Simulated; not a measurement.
Ionisation ladder of silver, from Ag XLV to Ag XLVII. Each ion is in the ground configuration listed by NIST, and IE = E(next ion) - E(this ion), with E = 0 for the bare nucleus. Method: scalar-relativistic Kohn-Sham, r2SCAN, spin-polarised, spherical densities, finite nucleus; open shells are filled with parallel spins first (spin-orbit coupling, left out, can overturn this in heavy ions); meta-GGA in the generalised Kohn-Sham scheme; Fermi nuclear charge, rms radius 4.5454 fm; computed with a radial shooting solver on a logarithmic mesh with Libxc functionals.

species	configuration	E (hartree)	IE, Delta-SCF (eV)	-e(HOMO) (eV)	HOMO	<r> HOMO (bohr)	IE, NIST (eV)	kind	error (eV)
Ag XLV	[He] 2s1	-2515.00138	7276.5	7212.5	2s up	0.126	7271.3	theory	+5.2
Ag XLVI	[He]	-2247.59393	30164	29891	1s	0.0309	30097.3	theory	+66.7
Ag XLVII	1s1	-1139.08616	30996	30720	1s up	0.0306	30965.8	theory	+30.3

Reference values: NIST Atomic Spectra Database (exp. = measured, semi-emp. = semi-empirical, theory = theoretical value adopted there). The ionisation energy per charge of the ion left behind rises most, in proportion, at Ag XLVI ([He]), from 161.70 to 655.74 eV.

Run times: 3 timed runs behind this needed 0.04 to 0.06 s of wall time each, on one thread (processor not recorded).
